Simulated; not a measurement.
Cost and result for the atomization energy of `N=[C](N)[InH2]` (9 atoms, 8 bonds).

```xyz
9

N    -1.305    1.149    0.187
C    -0.203    0.535   -0.005
N     0.906    1.255   -0.353
In    0.041   -1.620    0.280
H    -2.041    0.523    0.496
H     0.758    2.223   -0.604
H     1.688    0.793   -0.778
H     1.494   -2.443   -0.165
H    -1.339   -2.415    0.943
```

The species carries charge 0 and has multiplicity 1. Correlated methods include outer-core shells of In, which these sets cover unevenly. In takes the def2 core potential. Geometry: relaxed with PBE0-D4/def2-TZVP. It is one conformer, not always the lowest. Program: an electronic-structure code. All runs use 2 threads of an Arm Neoverse V1 on a shared host. Times are those of one run each, without the atoms' runs, and a repeat can differ threefold. Electronic energies, without spin–orbit coupling; frozen cores. CCSD(T)/CBS adds CCSD(T) − MP2 in def2-TZVPP to the MP2 limit, and its time is that of the two runs behind it. T1 = 0.015. With those shells the extrapolation isn't a true limit. B3LYP takes the VWN-RPA correlation (the form of Gaussian; ORCA's B3LYP/G). HSE06 is the plane-wave form, built on full-range PBE exchange.

CCSD(T)/CBS is a level of theory with its own doubt, some kJ/mol a heavy atom from the limit and from the frozen cores, so smaller differences don't rank the functionals.

```
                             level  functions  wall time  atomization (kcal/mol)  difference from CCSD(T)/CBS  per bond
               BHLYP-D4/def2-TZVPP        213      4.1 s                   653.4                        -26.6      -3.3
               HSE06-D4/def2-TZVPP        213      4.4 s                   682.5                          2.5       0.3
r2SCAN-D4/def2-TZVPP (with forces)        213      6.5 s                   678.6                         -1.4      -0.2
 B3LYP-D4/def2-TZVPP (with forces)        213      6.5 s                   683.3                          3.3       0.4
             r2SCANh-D4/def2-TZVPP        213        7 s                   671.9                         -8.1      -1.0
                  CCSD(T)/def2-SVP         93      7.5 s                   628.4                        -51.6      -6.4
               PBE-QIDH/def2-TZVPP        213        8 s                   669.7                        -10.3      -1.3
                ωB97X-V/def2-TZVPP        213       12 s                   686.9                          6.9       0.9
                 B97M-V/def2-TZVPP        213       13 s                   683.5                          3.5       0.4
  ωB97M-V/def2-TZVPP (with forces)        213       17 s                   685.6                          5.6       0.7
                    MP2/def2-QZVPP        403       25 s                   677.1                         -2.9      -0.4
                CCSD(T)/def2-TZVPP        213    2.9 min                   657.3                        -22.7      -2.8
                 CCSD(T)/CBS(def2)          –    3.3 min                   680.0                          0.0       0.0
```

From BLYP to BHLYP (50 % exact exchange), in def2-TZVPP and without D4, the atomization energy moves by −31.2 kcal/mol: exact exchange takes away binding that semilocal exchange gives to molecules. In def2-TZVPP, CCSD(T) changes the Hartree–Fock value by +222.5 kcal/mol (the triples alone add +14.6 kcal/mol) and MP2 changes it by +228.7 kcal/mol; breaking electron pairs costs correlation energy, which Hartree–Fock lacks. At CCSD(T), def2-SVP lies −51.6 kcal/mol from the extrapolated value and def2-TZVPP −22.7 kcal/mol: correlation converges slowly with the basis, and small sets miss more of it in the bonded molecule than in its fragments.

Spin–orbit coupling would lower the free In atoms strongly, and the atomization energy with them, by more than many differences here.
